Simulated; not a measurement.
## Ligand exchange: C2H7NSi + Cd(CH3)(OH) → C2H6OSi + Cd(CH3)(NH2)

Species: C2H7NSi `C=C[SiH2]N`, singlet; Cd(CH3)(OH), singlet; C2H6OSi `C=C[SiH2]O`, singlet; Cd(CH3)(NH2), singlet. The partners trade NH2 for OH: Si–NH2 and Cd–OH bonds give way to Si–OH and Cd–NH2.

Shapes, held fixed at every level: PBE0-D4/def2-TZVP. Flexible molecules stand in one conformer, not always the lowest. Programs: an electronic-structure code. Electronic energies: no zero-point or thermal term.

Problem. Estimate ΔE of this reaction.

Solution. The highest level, CCSD(T)/def2-TZVPP, gives ΔE = -21.8 kJ/mol; the levels span -21.8 to -16.4. The column of differences is taken from that level and isn't an error. No measured value is set beside it here. For atoms past krypton def2 sets carry core potentials with scalar relativity. Outer-core shells of Cd are correlated, in sets that cover them unevenly.

| level | kind | ΔE (kJ/mol) | less CCSD(T)/def2-TZVPP |
| --- | --- | --- | --- |
| HF/def2-TZVPP | Hartree–Fock | -19.8 | +2.0 |
| SPW92/def2-TZVPP | LDA | -17.2 | +4.6 |
| r2SCAN-D4/def2-TZVPP | meta-GGA | -16.6 | +5.2 |
| BHLYP-D4/def2-TZVPP | global hybrid | -18.1 | +3.7 |
| wB97X-V/def2-TZVPP | range-separated hybrid | -16.4 | +5.4 |
| CCSD(T)/def2-SVP | coupled cluster or CI | -18.0 | +3.8 |
| CCSD(T)/def2-TZVPP | coupled cluster or CI | -21.8 | 0.0 |

Time and hardware: 26 timed runs behind this (inputs of 7 to 11 atoms) took 0.55 s to 5.3 min of wall time each (median 6.3 s), on 2 to 4 threads of Arm Neoverse V2 (where recorded). Some hosts were shared, so the times are rough. The program was a development build.
